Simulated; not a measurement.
Reactions of CH₆ClGaSi (`[SiH3][CH2][GaH][Cl]`).

Calculated with an electronic-structure code (gas phase, PBE0-D4/def2-TZVP geometries, no zero-point term in ΔE). CCSD(T)/CBS is the MP2 limit (def2-TZVPP, def2-QZVPP) plus CCSD(T) − MP2 in def2-TZVPP, frozen cores. This one scheme is used for every species. Functionals use def2-TZVPP. Elements past krypton have def2 core potentials. For Ga, Ge, In, Se outer-core shells are correlated without core-valence functions, which leaves a few kJ/mol of doubt a bond. Scalar relativity is left out up to krypton. One conformer a species, not always the lowest.

```json
{"reaction": "`[SiH3][CH2][GaH][Cl]` + H₂O → `O[SiH3]` + `[CH3][GaH][Cl]`", "ωB97M-V (kJ/mol)": "-79", "CCSD/CBS(def2) (kJ/mol)": "-76"}
{"reaction": "`[SiH3][CH2][GaH][Cl]` + `[SiH3][SeH]` → `[SiH3]C[Se][SiH3]` + `[Cl][GaH2]`", "ωB97M-V (kJ/mol)": "57", "CCSD/CBS(def2) (kJ/mol)": "63"}
{"reaction": "`[SiH3][CH2][GaH][Cl]` + H–F → `[F][GaH][Cl]` + `C[SiH3]`", "ωB97M-V (kJ/mol)": "-87", "CCSD/CBS(def2) (kJ/mol)": "-77"}
{"reaction": "`[SiH3][CH2][GaH][Cl]` + `[SH][GeH3]` → `[SiH3][CH2][GeH2][SH]` + `[Cl][GaH2]`", "ωB97M-V (kJ/mol)": "8", "CCSD/CBS(def2) (kJ/mol)": "12"}
{"reaction": "`[SiH3][CH2][GaH][Cl]` + `CCNC` → `CC[N](C)[GaH][Cl]` + `C[SiH3]`", "ωB97M-V (kJ/mol)": "-43", "CCSD/CBS(def2) (kJ/mol)": "-44"}
{"reaction": "`[SiH3][CH2][GaH][Cl]` + `C[SeH]` → `C[Se][GaH][Cl]` + `C[SiH3]`", "ωB97M-V (kJ/mol)": "-104", "CCSD/CBS(def2) (kJ/mol)": "-103"}
{"reaction": "`[SiH3][CH2][GaH][Cl]` + `[OH][Al]([OH])[F]` → `[OH][Al]([F])[O][SiH3]` + `[CH3][GaH][Cl]`", "ωB97M-V (kJ/mol)": "-100", "CCSD/CBS(def2) (kJ/mol)": "-103"}
{"reaction": "`[SiH3][CH2][GaH][Cl]` + `C=C` → `C=C[CH2][GaH][Cl]` + SiH₄", "ωB97M-V (kJ/mol)": "40", "CCSD/CBS(def2) (kJ/mol)": "42"}
{"reaction": "`[SiH3][CH2][GaH][Cl]` + `BN` → `BN[SiH3]` + `[CH3][GaH][Cl]`", "ωB97M-V (kJ/mol)": "-30", "CCSD/CBS(def2) (kJ/mol)": "-31"}
{"reaction": "`[SiH3][CH2][GaH][Cl]` + `[OH][In]([SH])[Cl]` → `[SiH3][O][In]([SH])[Cl]` + `[CH3][GaH][Cl]`", "ωB97M-V (kJ/mol)": "-92", "CCSD/CBS(def2) (kJ/mol)": "-96"}
```

Task: Give the CCSD(T)/CBS values in the same order. (Estimate.)

Result: The calculation gave: -73, 61, -74, 12, -47, -104, -99, 41, -29, -93 kJ/mol.

Largest T1 diagnostic: 0.015, for `[OH][In]([SH])[Cl]`.

Wall-clock times of runs on species here (2 to 15 atoms): PBE0-D4/def2-TZVPP single point (25 runs), 0.15 to 11 s each on 2 to 4 threads, plus one NVIDIA H100 GPU for one of the runs; wB97M-V/def2-TZVPP single point (25 runs), 0.55 to 22 s each on 2 to 4 threads, plus one NVIDIA H100 GPU for one of the runs; CCSD(T)/def2-QZVPP single point (7 runs), 0.75 to 18 s each on 2 to 4 threads, plus one NVIDIA H100 GPU for 2 of the runs; PBE0-D4/def2-TZVP vibrational analysis (20 runs), 0.8 s to 3.9 min each on 2 to 4 threads, plus one NVIDIA H100 GPU for one of the runs. They ran on various AMD EPYC, Arm Neoverse and Intel Xeon processors (where recorded). Some hosts and some GPUs were shared, and the program was a development build.
